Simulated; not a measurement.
Reactions of H3InS (`[SH][InH2]`).

Program: an electronic-structure code. Geometries: PBE0-D4/def2-TZVP. ΔE: electronic, gas phase. CCSD(T)/CBS is the MP2 limit (def2-TZVPP, def2-QZVPP) plus CCSD(T) − MP2 in def2-TZVPP, frozen cores. This one scheme is used for every species. Functionals use def2-TZVPP. Elements past krypton have def2 core potentials. For Ga, Ge, I, In, Sb, Sn outer-core shells are correlated without core-valence functions, which leaves a few kJ/mol of doubt a bond. Scalar relativity is left out up to krypton. One conformer a species, not always the lowest.

```json
{"reaction": "`[SH][InH2]` + `CCN(C)C` → `[CH3][InH][SH]` + `CN(C)C`", "PBE-D4 (eV)": "-0.24"}
{"reaction": "`[SH][InH2]` + CH₃NH₂ → `C[NH][InH2]` + H₂S", "PBE-D4 (eV)": "0.85"}
{"reaction": "`[SH][InH2]` + `[SH][Sn]([SH])([SH])[SH]` → `[SH][InH][SH]` + `[SH][SnH]([SH])[SH]`", "PBE-D4 (eV)": "-0.23"}
{"reaction": "`[SH][InH2]` + `[NH2][Ga]([NH2])[OH]` → `[OH][InH][SH]` + `[NH2][GaH][NH2]`", "PBE-D4 (eV)": "0.14"}
{"reaction": "`[SH][InH2]` + HI → `[InH2][I]` + H₂S", "PBE-D4 (eV)": "-0.52"}
{"reaction": "`[SH][InH2]` + `C=O` → `O=[CH][InH2]` + H₂S", "PBE-D4 (eV)": "1.26"}
{"reaction": "`[SH][InH2]` + `O[B](F)[GeH2][SiH3]` → `O[B](F)[InH2]` + `[SiH3][GeH2][SH]`", "PBE-D4 (eV)": "0.74"}
{"reaction": "`[SH][InH2]` + `CCC` → `C[CH](C)[InH2]` + H₂S", "PBE-D4 (eV)": "1.48"}
{"reaction": "`[SH][InH2]` + `NC[O][SbH2]` → `NC[O][InH2]` + `[SH][SbH2]`", "PBE-D4 (eV)": "0.18"}
{"reaction": "`[SH][InH2]` + `C[N]([GeH3])[SiH2]O` → `C[N]([GeH3])[InH2]` + `O[SiH2]S`", "PBE-D4 (eV)": "0.76"}
```

Problem. Give the CCSD(T)/CBS values in the same order. (Estimate.)

Solution. Computed: -0.27, 0.81, -0.28, 0.15, -0.61, 1.37, 0.78, 1.45, 0.18, 0.76 eV.

Largest T1 diagnostic: 0.017, for `O=[CH][InH2]`.

Wall-clock times of runs on species here (2 to 16 atoms): PBE-D4/def2-TZVPP single point (28 runs), 0.2 to 9.5 s each on 2 to 4 threads, plus one NVIDIA H100 GPU for 3 of the runs; PBE0-D4/def2-TZVP vibrational analysis (24 runs), 2.9 s to 10 min each on 2 to 4 threads, plus one NVIDIA H100 GPU for 3 of the runs. They ran on various AMD EPYC, Arm Neoverse and Intel Xeon processors (where recorded). Some hosts and some GPUs were shared, and the program was a development build.
